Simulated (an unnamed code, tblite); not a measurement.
Removing and adding an electron: Ag tetraazaporphyrin (C16H8AgN8). Charge 0, multiplicity 2. Geometry: PBE-D4/def2-SVP. The unnamed code, gas phase; energy differences of separate SCF runs; the oxidised species was run as a triplet alone; the reduced species was run as a singlet alone.

```csv
atom,x (Å),y (Å),z (Å)
C1,-0.0750,-1.8177,-3.8456
C2,-1.1960,-2.4008,-3.3044
C3,-1.2984,-1.9478,-1.9156
N4,-2.2972,-2.2609,-1.0799
C5,-2.4618,-1.7506,0.1464
C6,-3.4666,-2.2032,1.1123
C7,-3.2727,-1.4912,2.2712
C8,-2.1573,-0.5713,2.0426
N9,-1.6375,0.2473,2.9625
C10,-0.5495,1.0082,2.7993
C11,0.0752,1.8175,3.8457
C12,1.1960,2.4009,3.3044
C13,1.2987,1.9474,1.9158
N14,2.2974,2.2606,1.0800
C15,2.4620,1.7505,-0.1464
C16,3.4664,2.2034,-1.1124
C17,3.2722,1.4917,-2.2714
C18,2.1575,0.5712,-2.0425
N19,1.6377,-0.2475,-2.9625
C20,0.5497,-1.0085,-2.7992
N21,-0.2099,-1.1520,-1.6602
N22,1.7389,0.7473,-0.7425
N23,0.2101,1.1517,1.6603
N24,-1.7386,-0.7476,0.7426
H25,0.3279,-1.9145,-4.8604
H26,-1.9302,-3.0575,-3.7845
H27,-4.1938,-2.9961,0.9045
H28,-3.8236,-1.5539,3.2168
H29,-0.3277,1.9142,4.8605
H30,1.9300,3.0579,3.7844
H31,4.1936,2.9964,-0.9047
H32,3.8225,1.5549,-3.2173
Ag33,0.0001,-0.0001,0.0000
```

In the def2 sets Ag takes a core potential; there is no spin–orbit coupling. The xTB rows come from tblite. Single mean-field runs in def2-SVP are fitted with def2-universal-jkfit. No other spin state of charge 0 was run.

Estimate orbital energies and vertical ionisation energies and electron affinities at: GFN1-xTB; GFN2-xTB; PBE-D4/def2-SVP; BLYP-D4/def2-SVP; PBE0-D4/def2-SVP.


```tsv
level	−HOMO (eV)	vertical IE (eV)	−LUMO (eV)	vertical EA (eV)	HOMO–LUMO gap (eV)	IE − EA (eV)	remarks
GFN1-xTB	–	13.02	–	7.80	–	5.22	–
GFN2-xTB	–	12.56	–	7.40	–	5.16	–
PBE-D4/def2-SVP	5.70	7.57	3.89	2.09	1.81	5.48	lower spin may lie lower (+1 triplet), restricted, untested (-1 singlet)
BLYP-D4/def2-SVP	5.44	7.37	3.64	1.90	1.80	5.47	HOMO above zero (-1 singlet), lower spin may lie lower (+1 triplet), restricted, untested (-1 singlet)
PBE0-D4/def2-SVP	6.28	7.54	3.40	1.87	2.88	5.68	–
```

 At PBE0-D4/def2-SVP the highest occupied level of the doublet has α spin (-5.45 eV), and emptying it gives a singlet, which wasn't run; the ionisation energy to the triplet shown is then probably not the lowest one.  A HOMO above zero means that the electron is unbound at that level or that self-interaction error raises the level; the energy of removing that electron tells which. HOMO and LUMO are the levels of the spin that leaves or enters (xTB has no such levels and no spin-polarisation term). Other spin states of the ions may lie lower, which would lower the ionisation energy or raise the affinity. Raw xTB energy differences between charge states are shifted by several eV; the methods need an empirical correction for them. Sets without diffuse functions give affinities that are too small.

Wall-clock times with 33 atoms in the input: BLYP-D4/def2-SVP single point in the unnamed code (3 runs), 15 to 23 s each on 8 threads; PBE-D4/def2-SVP single point in the unnamed code (3 runs), 14 to 24 s each on 8 threads; PBE0-D4/def2-SVP single point in the unnamed code (3 runs), 40 to 65 s each on 8 threads. They ran on AMD EPYC 7R43. Each time covers all that its run computed. The hosts were shared, so the times are rough. The unnamed code was a development build.
